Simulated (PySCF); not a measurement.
From one molecule to another.

First species: C4H4N2S.
Cartesian coordinates in Å at the GFN2-xTB level; atoms count from 1:
```
atom  x, y, z in Å
C1    -2.003   -0.222    0.614
C2    -0.887    0.486    0.475
C3     0.321   -0.016   -0.120
C4     1.526    0.640   -0.305
N5     2.459   -0.113   -0.892
N6     2.096   -1.281   -1.179
S7     0.528   -1.608   -0.753
H8    -2.884    0.198    1.067
H9    -2.068   -1.244    0.277
H10   -0.835    1.511    0.817
H11    1.751    1.652   -0.026
```

Second species: CH8N3Si3 (charge -1).
Bonds: N1–C2 (triple), C2–Si3, Si3–N4, N4–Si5, Si5–N6, N6–Si7. Hydrogens: H8, H9 on Si3; H10 on N4; H11, H12 on Si5; H13, H14, H15 on Si7.

Levels: B3LYP/def2-SVPD for HOMO energy, LUMO energy, HOMO–LUMO gap, static isotropic polarisability and electronic spatial extent ⟨r²⟩ about the centre of nuclear charge; TDDFT B3LYP/def2-SVPD for lowest singlet excitation; TDA B3LYP/def2-SVPD for lowest triplet excitation (Tamm–Dancoff); GFN2-xTB for rotational constant A and rotational constant C. Geometries: GFN2-xTB. Each species is one conformer at its optimised geometry, gas phase, non-relativistic unless stated. Electronic properties by PySCF.

The conformers computed, where there is a choice (atom-mapped SMILES and torsion angles):
- `[CH2:1]=[CH:2][c:3]1[cH:4][n:5][n:6][s:7]1`: C1–C2–C3–C4 180°
- `[N:1]#[C:2][SiH2:3][NH:4][SiH2:5][N-:6][SiH3:7]`: C2–Si3–N4–Si5 75°, Si3–N4–Si5–N6 87°, N4–Si5–N6–Si7 177°

Values for the first species:

- HOMO energy: -7.16 eV
- LUMO energy: -2.45 eV
- HOMO–LUMO gap: 4.71 eV
- Lowest singlet excitation: 3.52 eV
- Lowest triplet excitation (Tamm–Dancoff): 2.88 eV
- Static isotropic polarisability: 80.5 au
- Electronic spatial extent ⟨r²⟩ about the centre of nuclear charge: 806 bohr²
- Rotational constant A: 5.383 GHz
- Rotational constant C: 1.424 GHz

Estimate the same properties for the second species, and the change in each.

| property | first | second | second less first |
| --- | --- | --- | --- |
| HOMO energy | -7.16 eV | -1.77 eV | +5.39 eV |
| LUMO energy | -2.45 eV | 2.45 eV | +4.90 eV |
| HOMO–LUMO gap | 4.71 eV | 4.22 eV | -0.49 eV |
| lowest singlet excitation | 3.52 eV | 3.57 eV | +0.05 eV |
| lowest triplet excitation (Tamm–Dancoff) | 2.88 eV | 3.54 eV | +0.66 eV |
| static isotropic polarisability | 80.5 au | 124.5 au | +44.0 au |
| electronic spatial extent ⟨r²⟩ about the centre of nuclear charge | 806 bohr² | 2173 bohr² | +1367 bohr² |
| rotational constant A | 5.383 GHz | 3.803 GHz | -1.580 GHz |
| rotational constant C | 1.424 GHz | 0.523 GHz | -0.901 GHz |

On the first: S1 lies 1.19 eV below the HOMO–LUMO gap; its leading configuration is HOMO→LUMO, weight 0.99. No computed singlet falls in the visible range (750 to 380 nm, 1.65 to 3.26 eV); S1 lies 0.26 eV above its blue end.

On the second: No computed singlet falls in the visible range (750 to 380 nm, 1.65 to 3.26 eV); S1 lies 0.31 eV above its blue end. The 8 singlets span 3.57 to 4.91 eV, and their oscillator strengths add up to 0.05.

Time and hardware: of two timed runs behind this (TDDFT B3LYP/def2-SVPD; inputs of 11 to 15 atoms), the shorter needed 26 s of wall time and the longer 42 s, on one thread of Arm Neoverse V1. The hosts were shared with other jobs.
